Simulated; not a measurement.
Molecular dynamics of LiGe16

input.yaml

```yaml
accuracy: low
crystal:
  lattice:
    - [0.0, 5.66, 5.66]
    - [5.66, 0.0, 5.66]
    - [5.66, 5.66, 0.0]
  atoms:
    - { symbol: Ge, position: [-0.00197117, 0.00199006, 0.00203325] }
    - { symbol: Ge, position: [0.12847545, 0.1238005, 0.12395287] }
    - { symbol: Ge, position: [-0.00183888, 0.00186022, 0.49813313] }
    - { symbol: Ge, position: [0.12304955, 0.13068003, 0.62309354] }
    - { symbol: Ge, position: [-0.00194927, 0.49797742, 0.00201471] }
    - { symbol: Ge, position: [0.12277136, 0.62290898, 0.13139525] }
    - { symbol: Ge, position: [0.00061373, 0.49961853, 0.50029886] }
    - { symbol: Ge, position: [0.12310824, 0.62321921, 0.62315093] }
    - { symbol: Ge, position: [0.49978563, 0.00013256, -0.00010043] }
    - { symbol: Ge, position: [0.62381599, 0.12358904, 0.12373453] }
    - { symbol: Ge, position: [0.50210537, 0.00205884, 0.49794381] }
    - { symbol: Ge, position: [0.62396986, 0.12373644, 0.62858599] }
    - { symbol: Ge, position: [0.50221141, 0.4977944, 0.00220686] }
    - { symbol: Ge, position: [0.6238418, 0.62881207, 0.1237601] }
    - { symbol: Ge, position: [0.50208696, 0.49792095, 0.49796553] }
    - { symbol: Ge, position: [0.63172279, 0.62278498, 0.62268991] }
    - { symbol: Li, position: [0.25298507, 0.74816768, 0.75128727] }
basis:
  ecutwfc: 420.0
kpoints:
  mp_grid: { grid: [2, 2, 2] }
hamiltonian:
  xc: pbe
  dispersion: d3bj
scf:
  occupations: { method: fermi_dirac, width: 0.15 }
  lower_state_search: "off"
  max_iter: 95
md:
  timestep: 3
  n_steps: 130
  ensemble: nvt_langevin
  temperature: 900.0
  initial_velocities: maxwell_boltzmann
  seed: 332711
  friction: 0.05
```

Launched with:

```bash
$ dft run input.yaml --threads 2 --pin off --max-ram 5120MiB --backend cpu --events-out ev --progress --plain --runs-dir out
```

It starts from a partly relaxed structure (largest force component 0.07 eV/Å).

Output, in part (step lines):

```
md step     0: t =     0.00 fs  T =   847.1 K  F+E_penalty+E_count = -68927.33024750 eV  E_kin = 1.861344 eV  (8 SCF iters)
[... lines left out ...]
```

The steps, from the saved trajectory:

| time (fs) | T (K) | potential energy less start (eV) |
| --- | --- | --- |
| 0 | 847 | 0.000 |
| 12 | 675 | 0.498 |
| 24 | 926 | 1.277 |
| 36 | 805 | 1.674 |
| 48 | 918 | 1.569 |
| 60 | 812 | 1.477 |
| 72 | 1049 | 1.078 |
| 84 | 775 | 1.053 |
| 96 | 1104 | 1.152 |
| 108 | 876 | 1.613 |
| 120 | 560 | 2.021 |
| 132 | 1120 | 1.814 |
| 144 | 1239 | 1.568 |
| 156 | 814 | 1.492 |
| 168 | 982 | 1.064 |
| 180 | 914 | 1.417 |
| 192 | 750 | 1.532 |
| 204 | 658 | 1.660 |
| 216 | 701 | 1.313 |
| 228 | 1131 | 1.241 |
| 240 | 596 | 1.561 |
| 252 | 1163 | 1.308 |
| 264 | 834 | 1.001 |
| 276 | 833 | 1.029 |
| 288 | 809 | 1.086 |
| 300 | 1203 | 1.008 |
| 312 | 785 | 1.278 |
| 324 | 549 | 1.654 |
| 336 | 894 | 1.763 |
| 348 | 926 | 1.529 |
| 360 | 941 | 1.451 |
| 372 | 820 | 1.366 |
| 384 | 912 | 1.533 |

All steps were run. A run of 0.39 ps of so small a system gives no equilibrium averages. Limits of this set-up: coarse k mesh, a small cell, in which the defect meets its images, low accuracy level.

Mean squared displacements from the first frame to the last, about the centre of mass: Ge 0.08 Å², Li 0.01 Å².

Last frame:

```xyz
17
Lattice="0.0000 5.6600 5.6600 5.6600 0.0000 5.6600 5.6600 5.6600 0.0000" Properties=species:S:1:pos:R:3
Ge 0.244 0.196 0.042
Ge 1.621 1.538 1.631
Ge 3.075 2.973 0.258
Ge 4.343 4.663 1.527
Ge 2.920 0.012 2.665
Ge 4.344 1.336 4.254
Ge 5.644 2.972 2.921
Ge 7.101 4.205 4.450
Ge 0.015 2.926 2.692
Ge 1.365 4.239 4.078
Ge 2.408 5.920 2.772
Ge 4.066 7.359 3.961
Ge 2.893 2.974 5.524
Ge 4.264 4.416 6.892
Ge 5.590 5.711 5.346
Ge 6.891 7.353 6.782
Li 8.550 5.816 5.679
```

The run took 43 min on 2 threads of Arm Neoverse N1, with other jobs on the host, peak memory 1.2 GiB.
